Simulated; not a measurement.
M(CH2SiH3)3 with several metals: r2SCAN-D4/def2-TZVP single points on relaxed structures, gas phase. Core potentials for Ce, Dy, Er, Gd, Ho, Nd, Pr, Sm, Tb, Tm, Yb, no spin–orbit coupling. HOMO and LUMO are taken over both spins. With an open 4f shell the SCF may have ended above the lowest state. The structures are stationary points that may keep the symmetry of their start. Remarks come from the PBE and PBE0 runs and from stability tests at other levels; not every state was tested.

| species | atoms | state | geometry | HOMO (eV) | LUMO (eV) | gap (eV) | point group (within 0.1 Å) | remarks |
| --- | --- | --- | --- | --- | --- | --- | --- | --- |
| Ce(CH2SiH3)3 (C3H15CeSi3) | 22 | doublet | r2SCAN-D4/def2-SVP | -3.78 | -2.65 | 1.13 | – | – |
| Pr(CH2SiH3)3 (C3H15PrSi3) | 22 | triplet | r2SCAN-D4/def2-SVP | -5.01 | -3.62 | 1.39 | – | – |
| Nd(CH2SiH3)3 (C3H15NdSi3) | 22 | quartet | r2SCAN-D4/def2-SVP | -5.59 | -3.57 | 2.02 | – | – |
| Sm(CH2SiH3)3 (C3H15Si3Sm) | 22 | sextet | PBE0-D4/def2-SVP | -5.44 | -4.63 | 0.81 | – | spin-contaminated (⟨S²⟩ up to 9.07) |
| Gd(CH2SiH3)3 (C3H15GdSi3) | 22 | octet | r2SCAN-D4/def2-SVP | -5.63 | -2.15 | 3.48 | – | – |
| Tb(CH2SiH3)3 (C3H15Si3Tb) | 22 | septet | r2SCAN-D4/def2-SVP | -4.70 | -2.91 | 1.79 | – | – |
| Dy(CH2SiH3)3 (C3H15DySi3) | 22 | sextet | PBE-D4/def2-SVP | -5.67 | -3.98 | 1.69 | – | – |
| Ho(CH2SiH3)3 (C3H15HoSi3) | 22 | quintet | PBE-D4/def2-SVP | -5.70 | -3.20 | 2.50 | – | – |
| Er(CH2SiH3)3 (C3H15ErSi3) | 22 | quartet | PBE-D4/def2-SVP | -5.71 | -3.24 | 2.47 | – | – |
| Tm(CH2SiH3)3 (C3H15Si3Tm) | 22 | triplet | PBE-D4/def2-SVP | -5.50 | -4.57 | 0.93 | – | – |
| Yb(CH2SiH3)3 (C3H15Si3Yb) | 22 | doublet | r2SCAN-D4/def2-SVP | -5.46 | -4.75 | 0.71 | – | – |

The gap (eV) runs from 0.71 (Yb(CH2SiH3)3) to 3.48 (Gd(CH2SiH3)3).

Wall time of the runs with 22 atoms in the input, where recorded: PBE0-D4/def2-SVP relaxation, 5.1 min on 4 threads; r2SCAN-D4/def2-TZVP single point (11 runs), 13 s to 14 min each on 4 to 6 threads; PBE0-D4/def2-TZVP single point (11 runs), 20 s to 20 min each on 4 to 6 threads; PBE-D4/def2-SVP relaxation (4 runs), 6.1 to 23 min each on 4 threads; r2SCAN-D4/def2-SVP relaxation (6 runs), 2.8 to 74 min each on 4 to 6 threads. They ran on various AMD EPYC, Arm Neoverse and Intel Xeon processors. Each time covers all that its run computed. The hosts were shared, and the program was a development build.
